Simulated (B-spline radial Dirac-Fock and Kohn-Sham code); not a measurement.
# Subshell cross sections of Pa³⁺, photon energy 6140 eV

System: protactinium as Pa³⁺ in the configuration [Rn] 5f2.

Calculated with an atomic code on a B-spline grid, using the independent-particle Dirac-Slater model, thresholds from Dirac-Fock. The asymmetry parameter β is from the dipole term alone. Kinetic energies are from the vacuum level. Open shells are spread statistically over j, without multiplet splitting.

The last column is dσ/dΩ = σ/(4π) · [1 − (β/2) P₂(cos θ)] at θ = 90° from the beam of unpolarised light.

| subshell | electrons | binding (eV) | kinetic (eV) | σ (kb) | β | dσ/dΩ (kb/sr) |
| --- | --- | --- | --- | --- | --- | --- |
| 3s | 2 | 5401.1 | 738.9 | 10.9 | 1.76 | 1.24 |
| 3p1/2 | 2 | 5040.0 | 1100.0 | 16.3 | 1.30 | 1.72 |
| 3p3/2 | 4 | 4209.6 | 1930.4 | 38.4 | 1.44 | 4.15 |
| 3d3/2 | 4 | 3639.3 | 2500.7 | 45.1 | 1.17 | 4.65 |
| 3d5/2 | 6 | 3472.2 | 2667.8 | 59.9 | 1.21 | 6.21 |
| 4s | 2 | 1420.7 | 4719.3 | 3.74 | 1.82 | 0.433 |
| 4p1/2 | 2 | 1258.1 | 4881.9 | 4.88 | 1.68 | 0.552 |
| 4p3/2 | 4 | 1041.0 | 5099.0 | 10.0 | 1.72 | 1.14 |
| 4d3/2 | 4 | 780.6 | 5359.4 | 8.61 | 1.41 | 0.927 |
| 4d5/2 | 6 | 740.6 | 5399.4 | 11.4 | 1.33 | 1.21 |
| 4f5/2 | 6 | 396.5 | 5743.5 | 2.53 | 0.97 | 0.250 |
| 4f7/2 | 8 | 386.6 | 5753.4 | 3.09 | 0.93 | 0.303 |
| 5s | 2 | 341.5 | 5798.5 | 1.00 | 1.83 | 0.116 |
| 5p1/2 | 2 | 276.9 | 5863.1 | 1.19 | 1.72 | 0.135 |
| 5p3/2 | 4 | 227.0 | 5913.0 | 2.34 | 1.76 | 0.268 |
| 5d3/2 | 4 | 129.3 | 6010.7 | 1.59 | 1.44 | 0.172 |
| 5d5/2 | 6 | 121.8 | 6018.2 | 2.08 | 1.34 | 0.221 |
| 5f5/2 | 0.86 | 28.54 | 6111.5 | 0.0335 | 0.97 | 0.00331 |
| 5f7/2 | 1.14 | 27.92 | 6112.1 | 0.0402 | 0.93 | 0.00394 |
| 6s | 2 | 76.21 | 6063.8 | 0.209 | 1.83 | 0.0243 |
| 6p1/2 | 2 | 55.44 | 6084.6 | 0.216 | 1.72 | 0.0247 |
| 6p3/2 | 4 | 46.58 | 6093.4 | 0.405 | 1.76 | 0.0464 |

Branching ratios of the spin-orbit partners (statistical value in brackets): 3p 2.36 (2.00), 3d 1.33 (1.50), 4p 2.05 (2.00), 4d 1.32 (1.50), 4f 1.22 (1.33), 5p 1.96 (2.00), 5d 1.31 (1.50), 5f 1.20 (1.33), 6p 1.87 (2.00).
